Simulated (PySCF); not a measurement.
From one molecule to another.

First species: C2HBrN2S.
SMILES with atom numbers: `[Br:1][c:2]1[cH:3][n:4][s:5][n:6]1` (hydrogens: H7 on C3)

Second species: C₃H₆F₂O₂Si.
SMILES: `C=C(O[SiH3])OC(F)F`

Levels: CAM-B3LYP/def2-SVPD for dipole moment, HOMO energy, LUMO energy, HOMO–LUMO gap, static isotropic polarisability and electronic spatial extent ⟨r²⟩ about the centre of nuclear charge; TDDFT CAM-B3LYP/def2-SVPD for lowest singlet excitation; TDA CAM-B3LYP/def2-SVPD for lowest triplet excitation (Tamm–Dancoff); ΔSCF CAM-B3LYP/def2-SVPD for vertical ionisation energy; PBE0-D3(BJ)/def2-SVP for rotational constant A and rotational constant C. Geometries: PBE0-D3(BJ)/def2-SVP. Each structure is a single optimised conformer of the isolated species, non-relativistic unless stated. Electronic properties by PySCF.

Dipoles, sizes and rotational constants follow the conformer. The torsions of the flexible species, by atom-mapped SMILES:
- `[CH2:1]=[C:2]([O:3][SiH3:4])[O:5][CH:6]([F:7])[F:8]`: C1–C2–O3–Si4 -169°, C1–C2–O5–C6 24°, C2–O5–C6–F7 160°

**Question.** Which of the two has the higher vertical ionisation energy, and by how much?

**Answer.** The first: 9.92 eV against 9.18 eV, a difference of 0.74 eV.

**Question.** Which has the higher ⟨r²⟩?

**Answer.** The second: 1326 bohr² against 1112 bohr², a difference of 214 bohr².

**Question.** Which has the higher HOMO–LUMO gap?

**Answer.** The second: 9.24 eV against 8.08 eV, a difference of 1.16 eV.

**Question.** Which has the higher rotational constant C?

**Answer.** The first: 0.875 GHz against 0.816 GHz, a difference of 0.059 GHz.

**Question.** Which of the two has the higher T1 energy, and by how much?

**Answer.** The second: 4.40 eV against 3.69 eV, a difference of 0.71 eV.

**Question.** Which has the higher HOMO energy?

**Answer.** The second: -8.37 eV against -9.04 eV, a difference of 0.67 eV.

**Question.** Which of the two has the higher LUMO energy, and by how much?

**Answer.** The second: 0.87 eV against -0.96 eV, a difference of 1.83 eV.

**Question.** Which of the two has the higher dipole moment, and by how much?

**Answer.** The second: 1.53 D against 0.85 D, a difference of 0.68 D.

On the first: In wavenumbers S1 is 41700 cm⁻¹ (1 eV = 8065.54 cm⁻¹). The principal polarisabilities are 48.5, 68.2 and 105.4 au; their mean is the isotropic value. The calculation is non-relativistic and has no spin–orbit coupling, an omission that weighs most on bromine.

On the second: The vertical singlet–triplet gap S1 − T1 is 1.95 eV (TDDFT singlet less Tamm–Dancoff triplet). The polarisability is 11.01 Å³ as a volume (1 au = 0.148185 Å³), or 1.03 au for each of the 72 electrons.

Wall times with 7 to 14 atoms in the input: PBE0-D3(BJ)/def2-SVP geometry optimisation (2 runs), 35 s to 4.1 min each; TDDFT CAM-B3LYP/def2-SVPD (2 runs), 77 s to 4.1 min each. They ran on one thread of Intel Xeon at 2.5 GHz (where recorded). Each time covers all that its run computed. Some hosts were shared, so the times are rough.
